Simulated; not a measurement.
Breaking the Zn1–H2 bond in HIZn (SMILES [ZnH][I]) (multiplicity 1 held, fragments rigid). Energies count from the point at 1.531 Å.
Geometry at that point (charge 0, multiplicity 1):
```tsv
atom	x (Å)	y (Å)	z (Å)
Zn	0.0000	0.0000	-1.5252
H	0.0000	0.0000	-3.0559
I	0.0000	0.0000	0.9210
```

```json
[
 {"level": "R-HF/def2-SVP", "energy at R = 4.898 Å (kcal/mol)": "146.52", "cost": "-"},
 {"level": "U-HF/def2-SVP", "energy at R = 4.898 Å (kcal/mol)": "57.13", "cost": "-"},
 {"level": "R-MP2/def2-SVP", "energy at R = 4.898 Å (kcal/mol)": "107.39", "cost": "-"},
 {"level": "U-MP2/def2-SVP", "energy at R = 4.898 Å (kcal/mol)": "72.69", "cost": "-"},
 {"level": "R-SCS-MP2/def2-SVP", "energy at R = 4.898 Å (kcal/mol)": "98.76", "cost": "-"},
 {"level": "U-SCS-MP2/def2-SVP", "energy at R = 4.898 Å (kcal/mol)": "74.47", "cost": "-"},
 {"level": "R-CCSD/def2-SVP", "energy at R = 4.898 Å (kcal/mol)": "81.62", "cost": "-"},
 {"level": "U-CCSD/def2-SVP", "energy at R = 4.898 Å (kcal/mol)": "74.83", "cost": "-"},
 {"level": "R-CCSD(T)/def2-SVP", "energy at R = 4.898 Å (kcal/mol)": "67.08", "cost": "-"},
 {"level": "U-CCSD(T)/def2-SVP", "energy at R = 4.898 Å (kcal/mol)": "75.12", "cost": "-"},
 {"level": "R-CCSDT/def2-SVP", "energy at R = 4.898 Å (kcal/mol)": "75.47", "cost": "-"},
 {"level": "R-CCSDT(Q)/def2-SVP", "energy at R = 4.898 Å (kcal/mol)": "73.70", "cost": "-"},
 {"level": "CASSCF(2,2)/def2-SVP", "energy at R = 4.898 Å (kcal/mol)": "67.15", "cost": "-"},
 {"level": "SC-NEVPT2 on CASSCF(2,2)/def2-SVP", "energy at R = 4.898 Å (kcal/mol)": "72.22", "cost": "×1"},
 {"level": "FIC-NEVPT4(SD) on CASSCF(2,2)/def2-SVP", "energy at R = 4.898 Å (kcal/mol)": "74.86", "cost": "×1"},
 {"level": "FIC-MRCISD on CASSCF(2,2)/def2-SVP", "energy at R = 4.898 Å (kcal/mol)": "74.48", "cost": "-"},
 {"level": "FIC-MRCISD+Q on CASSCF(2,2)/def2-SVP", "energy at R = 4.898 Å (kcal/mol)": "75.49", "cost": "×1"}
]
```

The rows run from 57.13 (U-HF/def2-SVP) to 146.52 kcal/mol (R-HF/def2-SVP). In def2-SVP the value moves R-HF 146.52, R-MP2 107.39, R-CCSD 81.62, R-CCSD(T) 67.08, a shift of -79.44 from R-HF to R-CCSD(T). At this long bond R-CCSD ends too high and R-CCSD(T) falls too low (U-CCSD(T) gives 75.12 and FIC-MRCISD+Q 75.49 kcal/mol), which is a failure of these methods on a closed-shell reference and not the bond's true energy.

Restricted levels (R-, RO-) in cc, def2 and unpolarised 6-31G sets keep to the state of the molecule at rest. U- levels take the lowest unrestricted solution at each point, which mixes spins at long bonds. Active spaces are followed from a long bond inwards. Curves can end on different states.

Cores are frozen in the correlated methods. Filled d and f shells under p-block atoms count as core.

Doubts at one or more of the structures used: a restricted determinant that unrestricted orbitals would lower (R-HF/def2-SVP, R-MP2/def2-SVP, R-SCS-MP2/def2-SVP, R-CCSD/def2-SVP, R-CCSD(T)/def2-SVP, R-CCSDT/def2-SVP, R-CCSDT(Q)/def2-SVP); a spin-contaminated determinant (U-HF/def2-SVP, U-MP2/def2-SVP, U-SCS-MP2/def2-SVP, U-CCSD/def2-SVP, U-CCSD(T)/def2-SVP); other coupled-cluster roots lie near (R-CCSD/def2-SVP, R-CCSD(T)/def2-SVP, R-CCSDT/def2-SVP, R-CCSDT(Q)/def2-SVP); T1 above 0.05 (R-CCSD/def2-SVP, R-CCSD(T)/def2-SVP, R-CCSDT/def2-SVP, R-CCSDT(Q)/def2-SVP).

The values were computed with Gaussian orbitals. Values without a source in brackets are computed. In def2 rows elements past Kr take small-core potentials, without spin–orbit coupling.

Costs are rough ratios of core time to FIC-NEVPT4(SD) on CASSCF(2,2)/def2-SVP (about 5 s over the structures, on one shared machine); a dash marks a level with no comparable run of its own.
